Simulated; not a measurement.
Input:

Input:
```yaml
crystal:
  periodic: [false, false, false]
  atoms:
    - {symbol: B, position_ang: [-0.00000000, -0.00000000, -0.73134743]}
    - {symbol: O, position_ang: [0.00000000, 0.00000000, 0.45709214]}
basis:
  gaussian:
    orbitals: STO-3G
hamiltonian:
  xc: {name: PBE0}
total_charge: 1
```

### Question
What final total energy does it print?

### Answer
-98.14040 Eh (PBE0/STO-3G). The basis has 10 functions.
